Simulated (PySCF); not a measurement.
Geometry:
```json
{"atom": "Mo1", "x (Å)": "-0.291", "y (Å)": "-0.305", "z (Å)": "-0.295"}
{"atom": "C2", "x (Å)": "0.278", "y (Å)": "-0.395", "z (Å)": "2.029"}
{"atom": "C3", "x (Å)": "-1.095", "y (Å)": "-0.519", "z (Å)": "2.005"}
{"atom": "H4", "x (Å)": "0.904", "y (Å)": "-1.282", "z (Å)": "2.152"}
{"atom": "H5", "x (Å)": "0.743", "y (Å)": "0.562", "z (Å)": "2.275"}
{"atom": "H6", "x (Å)": "-1.745", "y (Å)": "0.334", "z (Å)": "2.212"}
{"atom": "H7", "x (Å)": "-1.570", "y (Å)": "-1.500", "z (Å)": "2.090"}
{"atom": "C8", "x (Å)": "-0.243", "y (Å)": "-0.438", "z (Å)": "-2.275"}
{"atom": "O9", "x (Å)": "-0.234", "y (Å)": "-0.549", "z (Å)": "-3.420"}
{"atom": "C10", "x (Å)": "2.015", "y (Å)": "0.321", "z (Å)": "-0.432"}
{"atom": "C11", "x (Å)": "2.028", "y (Å)": "-1.057", "z (Å)": "-0.476"}
{"atom": "H12", "x (Å)": "2.121", "y (Å)": "0.898", "z (Å)": "-1.354"}
{"atom": "H13", "x (Å)": "2.251", "y (Å)": "0.848", "z (Å)": "0.496"}
{"atom": "H14", "x (Å)": "2.258", "y (Å)": "-1.649", "z (Å)": "0.413"}
{"atom": "H15", "x (Å)": "2.124", "y (Å)": "-1.588", "z (Å)": "-1.427"}
{"atom": "C16", "x (Å)": "-2.272", "y (Å)": "-0.314", "z (Å)": "-0.424"}
{"atom": "O17", "x (Å)": "-3.417", "y (Å)": "-0.343", "z (Å)": "-0.535"}
{"atom": "C18", "x (Å)": "-0.480", "y (Å)": "2.015", "z (Å)": "0.265"}
{"atom": "C19", "x (Å)": "-0.549", "y (Å)": "1.984", "z (Å)": "-1.112"}
{"atom": "H20", "x (Å)": "-1.393", "y (Å)": "2.112", "z (Å)": "0.857"}
{"atom": "H21", "x (Å)": "0.450", "y (Å)": "2.296", "z (Å)": "0.765"}
{"atom": "H22", "x (Å)": "0.324", "y (Å)": "2.220", "z (Å)": "-1.725"}
{"atom": "H23", "x (Å)": "-1.510", "y (Å)": "2.038", "z (Å)": "-1.629"}
{"atom": "C24", "x (Å)": "-0.366", "y (Å)": "-2.288", "z (Å)": "-0.247"}
{"atom": "O25", "x (Å)": "-0.442", "y (Å)": "-3.436", "z (Å)": "-0.237"}
```

Geometry: PBE0-D3(BJ)/def2-SVP; GIAO shifts from PySCF 2.14, gas phase, scalar relativity only through the core potential, averaged over equivalent atoms.

At B3LYP/pcSseg-1 (def2-TZVP on Mo) (304 basis functions):
```json
{"atoms": "C8/C16/C24", "δ (ppm)": "228.8"}
{"atoms": "C2/C3/C10/C11/C18/C19", "δ (ppm)": "83.7"}
{"atoms": "H4/H5/H6/H7/H12/H13/H14/H15/H20/H21/H22/H23", "δ (ppm)": "3.47"}
{"atoms": "O9/O17/O25", "δ (ppm)": "426.1"}
```

Shifts are taken against calculated references (same method and geometry level): 13C (σref 179.24) and 1H (σref 31.38) vs TMS; 17O (σref 334.04) against H2O.

Q: What do these become at PBE0/pcSseg-1 (def2-TZVP on Mo)?

A: 
```tsv
atoms	δ at PBE0/pcSseg-1 (def2-TZVP on Mo)	change
C8/C16/C24	228.3	-0.5
C2/C3/C10/C11/C18/C19	81.8	-1.9
H4/H5/H6/H7/H12/H13/H14/H15/H20/H21/H22/H23	3.51	+0.04
O9/O17/O25	424.2	-1.9
```

Referencing at the same level of theory: TMS for 13C (184.41 ppm) and 1H (31.27 ppm); 17O (334.56 ppm) against H2O.

The largest change is at O9/O17/O25 (oxygen bonded to C). Cost: 304 basis functions.

Mo is described by an effective core potential, so it has no shielding of its own here; spin–orbit effects on the atoms bonded to it, which can be large, are absent, and the values of these neighbours are rough. Unscaled 17O shifts of doubly bonded oxygen tend to come out too high, by tens of ppm or more. Experimental scales use liquid or dissolved standards, which lie at an offset from isolated H2O (liquid H2O: subtract about 36 ppm).

Wall times with 25 atoms in the input: B3LYP/pcSseg-1 Mo:def2-TZVP NMR shielding, 55 s; PBE0/pcSseg-1 Mo:def2-TZVP NMR shielding, 83 s. They ran on 2 threads of Intel Xeon 6975P-C. This isn't a like-for-like benchmark. The hosts were shared with other jobs, which can slow a run.
